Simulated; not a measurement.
Born–Oppenheimer molecular dynamics of H8N2OSi (12 atoms, charge 0, multiplicity 1). It starts from a rough guess of a transition structure, not a stationary point.

Computed with UKS B3LYP/6-31G.

* ensemble: NVE (velocity Verlet)
* time step: 0.5 fs
* steps asked: 130
* starting velocities drawn for: 1000 K
* seed: 959713

Frames 2.5 fs apart, positions in Å.

Velocities at 0.0 fs (Å/ps):

```
Si 0.56 -2.04 -5.12
O 1.05 -4.61 0.83
H 21.49 31.91 29.71
H -9.65 -43.98 -52.48
N -7.35 1.17 8.69
H 15.58 33.99 4.14
N 2.27 3.05 -1.75
H 27.68 8.73 -1.23
H -9.16 16.56 -13.10
H -7.18 -19.30 83.90
H -6.74 27.54 28.57
H 6.14 15.91 -46.45
```

```xyz
12
Properties=species:S:1:pos:R:3 time_fs=0.0 energy_less_start_eV=0.000 T=1000
Si 0.487 -0.577 0.134
O -1.455 -0.199 -0.475
H 0.459 -1.739 -0.761
H 1.926 -0.397 0.443
N -0.133 -0.442 1.721
H -0.845 0.818 -0.952
N 0.429 1.228 -0.980
H -1.751 -0.733 -1.211
H 0.429 -0.700 2.512
H -1.118 -0.539 1.894
H 0.908 1.224 -1.866
H 0.663 2.057 -0.460
12
Properties=species:S:1:pos:R:3 time_fs=2.5 energy_less_start_eV=0.318 T=757
Si 0.488 -0.579 0.120
O -1.451 -0.208 -0.472
H 0.510 -1.695 -0.716
H 1.931 -0.508 0.323
N -0.154 -0.440 1.744
H -0.776 0.905 -0.935
N 0.430 1.232 -0.982
H -1.701 -0.739 -1.240
H 0.434 -0.655 2.505
H -1.130 -0.580 2.087
H 0.909 1.284 -1.837
H 0.681 2.111 -0.553
12
Properties=species:S:1:pos:R:3 time_fs=5.0 energy_less_start_eV=0.272 T=791
Si 0.486 -0.576 0.108
O -1.444 -0.215 -0.469
H 0.547 -1.758 -0.756
H 1.996 -0.602 0.241
N -0.180 -0.442 1.771
H -0.642 1.003 -0.928
N 0.425 1.233 -0.978
H -1.674 -0.768 -1.285
H 0.505 -0.601 2.544
H -1.097 -0.597 2.201
H 0.932 1.306 -1.903
H 0.692 2.169 -0.589
12
Properties=species:S:1:pos:R:3 time_fs=7.5 energy_less_start_eV=0.537 T=589
Si 0.479 -0.572 0.096
O -1.434 -0.225 -0.469
H 0.559 -1.869 -0.839
H 2.069 -0.659 0.206
N -0.198 -0.446 1.803
H -0.528 1.110 -0.958
N 0.426 1.241 -0.976
H -1.644 -0.767 -1.272
H 0.563 -0.522 2.538
H -1.067 -0.602 2.233
H 0.897 1.272 -1.934
H 0.680 2.167 -0.585
12
Properties=species:S:1:pos:R:3 time_fs=10.0 energy_less_start_eV=0.412 T=681
Si 0.468 -0.569 0.085
O -1.420 -0.236 -0.471
H 0.545 -1.944 -0.903
H 2.093 -0.668 0.211
N -0.198 -0.452 1.835
H -0.603 1.197 -1.022
N 0.445 1.255 -0.979
H -1.621 -0.762 -1.237
H 0.564 -0.427 2.480
H -1.117 -0.613 2.229
H 0.807 1.200 -1.899
H 0.672 2.124 -0.550
12
Properties=species:S:1:pos:R:3 time_fs=12.5 energy_less_start_eV=0.552 T=576
Si 0.453 -0.569 0.074
O -1.402 -0.246 -0.469
H 0.511 -1.943 -0.920
H 2.043 -0.629 0.249
N -0.188 -0.458 1.859
H -0.693 1.252 -1.076
N 0.461 1.269 -0.980
H -1.627 -0.803 -1.249
H 0.574 -0.330 2.473
H -1.165 -0.620 2.183
H 0.760 1.121 -1.921
H 0.714 2.115 -0.479
12
Properties=species:S:1:pos:R:3 time_fs=15.0 energy_less_start_eV=0.226 T=828
Si 0.433 -0.571 0.065
O -1.380 -0.257 -0.469
H 0.465 -1.866 -0.886
H 1.939 -0.552 0.308
N -0.176 -0.466 1.871
H -0.642 1.270 -1.077
N 0.461 1.282 -0.979
H -1.645 -0.850 -1.248
H 0.593 -0.238 2.544
H -1.139 -0.609 2.103
H 0.779 1.072 -1.979
H 0.800 2.110 -0.429
12
Properties=species:S:1:pos:R:3 time_fs=17.5 energy_less_start_eV=-0.031 T=1025
Si 0.409 -0.575 0.060
O -1.359 -0.271 -0.473
H 0.422 -1.752 -0.825
H 1.833 -0.446 0.380
N -0.150 -0.473 1.871
H -0.504 1.277 -1.028
N 0.455 1.292 -0.982
H -1.653 -0.863 -1.184
H 0.525 -0.175 2.601
H -1.117 -0.588 2.039
H 0.824 1.085 -1.942
H 0.897 2.055 -0.451
12
Properties=species:S:1:pos:R:3 time_fs=20.0 energy_less_start_eV=-0.001 T=1002
Si 0.379 -0.576 0.060
O -1.337 -0.284 -0.477
H 0.401 -1.690 -0.792
H 1.785 -0.320 0.455
N -0.115 -0.479 1.862
H -0.536 1.303 -0.962
N 0.462 1.301 -0.989
H -1.676 -0.892 -1.122
H 0.401 -0.141 2.630
H -1.136 -0.559 2.006
H 0.880 1.140 -1.849
H 0.990 1.983 -0.509
12
Properties=species:S:1:pos:R:3 time_fs=22.5 energy_less_start_eV=0.183 T=859
Si 0.348 -0.573 0.069
O -1.315 -0.295 -0.478
H 0.419 -1.741 -0.825
H 1.790 -0.193 0.512
N -0.086 -0.488 1.841
H -0.646 1.352 -0.907
N 0.473 1.306 -0.990
H -1.727 -0.961 -1.092
H 0.320 -0.100 2.686
H -1.112 -0.523 1.981
H 0.959 1.177 -1.866
H 1.090 1.961 -0.519
12
Properties=species:S:1:pos:R:3 time_fs=25.0 energy_less_start_eV=0.458 T=650
Si 0.319 -0.568 0.083
O -1.300 -0.305 -0.482
H 0.474 -1.846 -0.874
H 1.806 -0.094 0.528
N -0.067 -0.498 1.816
H -0.605 1.411 -0.896
N 0.479 1.310 -0.989
H -1.762 -0.996 -1.027
H 0.294 -0.072 2.707
H -1.058 -0.497 1.952
H 0.988 1.193 -1.938
H 1.148 1.959 -0.486
12
Properties=species:S:1:pos:R:3 time_fs=27.5 energy_less_start_eV=0.289 T=777
Si 0.299 -0.561 0.098
O -1.292 -0.317 -0.489
H 0.549 -1.920 -0.876
H 1.802 -0.042 0.493
N -0.054 -0.505 1.797
H -0.451 1.487 -0.935
N 0.490 1.316 -0.990
H -1.775 -0.997 -0.930
H 0.318 -0.084 2.628
H -1.057 -0.496 1.928
H 0.903 1.208 -1.935
H 1.117 1.922 -0.457
```

Of the whole run (65 fs, mean temperature of the second half 710 K): The conserved energy stayed within 0.46 meV per atom of its start (net change 0.2 meV per atom), so the integration is sound. A run of 0.065 ps of so small a system gives no equilibrium averages. The orbitals stay closed-shell, which can raise the energy where a bond breaks towards radicals; this wasn't checked here. Limits of this set-up: no polarisation functions.

Run time: 12 min on 1 thread of Intel(R) Xeon(R) Platinum 8259CL CPU @ 2.50GHz (Skylake/Cascade Lake), with other jobs on the host, peak memory 0.19 GiB.
